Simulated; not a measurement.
The potassium ion K2+, 17 electrons, occupied as [Ne] 3s2 3p3 4f2 (not the ground configuration).

Method: Dirac Kohn-Sham, PBE, spin-unpolarised, spherical densities, finite nucleus; open shells fill j = l - 1/2 first; Fermi nuclear charge, rms radius 3.4349 fm; computed with a radial shooting solver on a logarithmic mesh with Libxc functionals.

Energy parts (eV):
part                      energy
total                 -16261.546
kinetic                16378.103
electron-nucleus      -38003.799
Hartree                 6229.347
exchange-correlation    -865.197

Orbitals (lengths in bohr, moments of r in powers of bohr; <r^-3> diverges for s and p1/2):
orbital,occ.,eigenvalue (eV),<r^-3>,<r^2>,small-component weight
1s1/2,2,-3574.924,-,0.008835,4.60e-03
2s1/2,2,-403.7491,-,0.1771,7.59e-04
2p1/2,2,-332.7343,-,0.1497,7.38e-04
2p3/2,4,-329.8214,153.9,0.1517,7.32e-04
3s1/2,2,-76.4801,-,1.571,1.62e-04
3p1/2,2,-58.6786,-,1.791,1.42e-04
3p3/2,1,-58.3202,19.03,1.807,1.41e-04
4f5/2,2,-7.4204,0.02527,25.40,1.27e-05
4f7/2,0,-7.4201,0.02526,25.40,1.27e-05

The highest occupied level is 4f5/2 at -7.420 eV. The electron density at the nucleus is 5202 e/bohr^3. The density falls to 0.001 e/bohr^3 at r = 5.48 bohr. Summed over all electrons, <r^2> = 60.60 bohr^2, which gives a Langevin (diamagnetic) susceptibility term of -48 x 10^-6 cm^3/mol.

The calculation behind this needed 0.06 s on one thread (processor not recorded).
